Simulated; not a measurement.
Polarisability of the berkelium ion Bk2+, [Rn] 5f9, at imaginary frequency. Calculated with a radial shooting solver on a logarithmic mesh with Libxc functionals: scalar-relativistic Kohn-Sham, LDA (Slater exchange, VWN5 correlation), spin-unpolarised, spherical densities, finite nucleus; Fermi nuclear charge, rms radius 5.82 fm (estimated from 0.836 A^(1/3) + 0.57 fm). Response by self-consistent Sternheimer equations with the Hartree and adiabatic LDA kernel, the relativistic mass of each level held fixed and spin-orbit coupling left out.

w (hartree)  alpha1(iw) (bohr^3)
0.00266                    12.39
0.0143                     12.37
0.0360                     12.25
0.0697                     11.91
0.118                      11.21
0.186                      10.22
0.280                      9.117
0.413                      8.029
0.605                      6.878
0.892                      5.538
1.35                       4.022
2.12                       2.532
3.59                       1.317
6.94                      0.5081
17.5                      0.1144

Static values: alpha1 = 12.39 bohr^3 (1.836 angstrom^3; uncoupled 32.19). C6 = 87.15, triple-dipole C9 = 658.1 atomic units. One-pole (London) frequency 4 C6 / (3 alpha1^2) = 0.757 hartree, against 0.657 for minus the highest occupied eigenvalue.

The run behind this took 0.82 s of wall time on one thread (processor not recorded).
